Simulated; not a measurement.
All-electron atom: the gold ion Au4+ in [Xe] 4f14 5d7.

Method: Dirac Kohn-Sham, HCTH/407, spin-unpolarised, spherical densities, finite nucleus; open shells are shared between the two j in proportion to 2j + 1; Fermi nuclear charge, rms radius 5.4371 fm; computed with a radial shooting solver on a logarithmic mesh with Libxc functionals.

Energy parts (eV):
| part | energy |
|---|---|
| total | -518390.51 |
| kinetic | 595033.84 |
| electron-nucleus | -1301282.74 |
| Hartree | 198059.57 |
| exchange-correlation | -10201.17 |

Orbitals (lengths in bohr, moments of r in powers of bohr):
orbital  occ.  eigenvalue (eV)   <1/r>
1s1/2       2        -80644.10   95.64
2s1/2       2        -14274.32   23.52
2p1/2       2        -13699.26   23.49
2p3/2       4        -11864.05   19.14
3s1/2       2        -3411.915   8.635
3p1/2       2        -3151.730   8.553
3p3/2       4        -2746.434   7.419
3d3/2       4        -2312.114   7.320
3d5/2       6        -2224.819   7.061
4s1/2       2        -783.0901   3.656
4p1/2       2        -671.7543   3.548
4p3/2       4        -574.3431   3.154
4d3/2       4        -391.4858   2.953
4d5/2       6        -373.2941   2.862
5s1/2       2        -161.1776   1.490
4f5/2       6        -138.1777   2.491
4f7/2       8        -134.3213   2.456
5p1/2       2        -124.5754   1.369
5p3/2       4        -107.4193   1.230
5d3/2     2.8         -56.7643  0.9630
5d5/2     4.2         -54.7228  0.9334
6s1/2       0         -44.5980  0.5977
6p1/2       0         -35.5881  0.5224
6p3/2       0         -32.9152  0.4832

The highest occupied level is 5d5/2 at -54.723 eV. The electron density at the nucleus is 2.141e+06 e/bohr^3. Summed over all electrons, <r^2> = 33.42 bohr^2, which gives a Langevin (diamagnetic) susceptibility term of -26.5 x 10^-6 cm^3/mol.

The calculation behind this needed 0.18 s of wall time on one thread (processor not recorded).
